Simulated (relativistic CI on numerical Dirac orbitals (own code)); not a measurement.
## What each ingredient does to the levels of Ts69+

Base calculation: Dirac-Coulomb-Breit CI, orbitals from a KLI potential per configuration, QED by a radiative potential, unscaled Slater integrals.

Configurations in the expansion (outside the closed core [Ar] 3d10): 4s²4p⁶4d¹⁰4f², 4s²4p⁶4d⁹4f³, 4s²4p⁶4d¹⁰4f5s, 4s²4p⁵4d¹⁰4f³, 4s²4p⁶4d¹⁰5s², 4s²4p⁶4d¹⁰4f5p, 4s²4p⁶4d⁹4f²5s, 4s4p⁶4d¹⁰4f³, 4s²4p⁶4d¹⁰5s5p, 4s²4p⁶4d⁹4f5s², 4s²4p⁶4d¹⁰4f5d, 4s²4p⁶4d⁹4f²5p, 4s²4p⁶4d¹⁰5s5d, 4s²4p⁶4d¹⁰5p², 4s²4p⁶4d¹⁰4f5f, 4s²4p⁶4d⁹4f5s5p. Levels of other configurations are missing.

Variants: (1) P86 correlation estimate; (2) Breit term removed; (3) only the first 3 configurations. Shifts of the energy above 4s²4p⁶4d¹⁰4f² ³H4, in eV, for the lowest level and the first level of each name with at least 55 % of one term (blank where a level changes its place among those of its configuration and J or its character, or is not in the variant):

```
            Level     Base    Δ(1)    Δ(2)    Δ(3)
4s²4p⁶4d¹⁰4f² ³H4    0.000   0.000   0.000   0.000
4s²4p⁶4d¹⁰4f² ³F2    7.376   0.000  -0.517  +0.256
4s²4p⁶4d¹⁰4f² ³P0   26.515   0.000  -1.150  +0.443
4s²4p⁶4d¹⁰4f² ³H5   56.977   0.000  +1.626   0.000
4s²4p⁶4d¹⁰4f² ³F3   61.193   0.000  +1.091  +0.148
4s²4p⁶4d¹⁰4f² ¹I6   69.659   0.000  +2.258  +0.212
4s²4p⁶4d¹⁰4f² ³P1   75.603   0.000  +0.384  +0.511
4s²4p⁶4d¹⁰4f² ³H6  117.929   0.000  +3.322  +0.061
4s²4p⁶4d¹⁰4f² ³F4  119.385   0.000  +2.813  +0.070
4s²4p⁶4d¹⁰4f² ¹S0  148.380   0.000  +1.518  +0.311
4s²4p⁶4d⁹4f³ ⁵G°2  422.696  +0.247  +1.041  -0.153
```

At this charge energies of transitions that change n are usually good to better than 1 %, and those within a shell (Δn = 0) to a few per cent.

Ionisation energy from the two ground configurations alone: base 4896.59 eV; P86 correlation estimate 4898.88 eV; Breit term removed 4899.27 eV.

LS names give the leading component of a level, which can be under half, so a name can repeat, a term be missing and a line seem to break the LS rules.

Cost: 4 timed runs behind this needed 0.55 to 2.4 s of wall time each, on one thread (processor not recorded).
